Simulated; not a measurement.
The mean radii <r> (bohr) of the occupied orbitals of an atom or ion are listed with their occupations. Method: Dirac Kohn-Sham, Slater X-alpha with alpha = 0.759, spin-unpolarised, spherical densities, point nucleus; computed with a radial shooting solver on a logarithmic mesh with Libxc functionals.

orbital  occ.      <r>
1s1/2       2  0.01342
2s1/2       2  0.05553
2p1/2       2  0.04490
2p3/2       4  0.05527
3s1/2       2   0.1446
3p1/2       2   0.1358
3p3/2       4   0.1544
3d3/2       4   0.1330
3d5/2       6   0.1385
4s1/2       2   0.3140
4p1/2       2   0.3120
4p3/2       4   0.3489
4d3/2       4   0.3449
4d5/2       6   0.3559
4f5/2       6   0.3436
4f7/2       8   0.3490
5s1/2       2   0.6514
5p1/2       2   0.6765
5p3/2       4   0.7560
5d3/2       4   0.8432
5d5/2       6   0.8712
6s1/2       2    1.433
6p1/2       2    1.602
6p3/2       4    1.849
5f5/2       4    1.374
7s1/2       2    3.988
6d3/2       1    3.104

Name the element and its charge. Open shells, if any, fill j = l - 1/2 first.

Answer. Z = 93, neptunium, charge 0: Np in [Rn] 5f4 6d1 7s2. The 1s radius gives Z: for a bare nucleus <r> = (2 gamma + 1)/(2Z) with gamma = sqrt(1 - (Z/c)^2), 0.01327 bohr for Z = 93, and screening makes it slightly larger (0.01342 here). The occupations add up to 93, and the charge is Z minus that.

Run time: the run behind this took 0.21 s of wall time on one thread (processor not recorded).
